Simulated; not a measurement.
Mulliken charges of `NB1N=C1O` from ωB97M-V/def2-TZVPP (PBE0-D4/def2-TZVP geometry).

```csv
atom,x (Å),y (Å),z (Å),charge (e)
N1,-0.484,1.676,-0.254,-0.242
B2,0.026,0.397,-0.115,-0.163
N3,1.175,-0.455,-0.318,-0.232
C4,0.135,-1.016,0.205,0.417
O5,-0.100,-2.247,0.604,-0.257
H6,0.054,2.430,-0.643,0.144
H7,-1.416,1.926,0.023,0.140
H8,0.703,-2.769,0.443,0.194
```

**Question.** By hand: the dipole of these point charges (1 e Å = 4.8032 D).

**Answer.** Σ q r = (-0.132, -0.129, 0.081) e Å, of length 0.202 e Å = 0.97 D.

**Question.** How does the dipole of the full density compare? (Best estimate.)

**Answer.** Computed: (-0.236, 0.225, 0.029) e Å, 1.57 D; the point charges give 0.62 times that, at 86° from its direction.

Point charges leave out the atoms' own dipoles, such as those of lone pairs, and Mulliken's split depends on the basis, so the two needn't agree.

Wall times of runs on this molecule (8 atoms): PBE0-D4/def2-TZVPP single point, 2.7 s; PBE0-D4/def2-TZVP vibrational analysis, 1.9 min. They ran on 2 threads of Arm Neoverse V1. The hosts were shared with other jobs. The program was a development build.
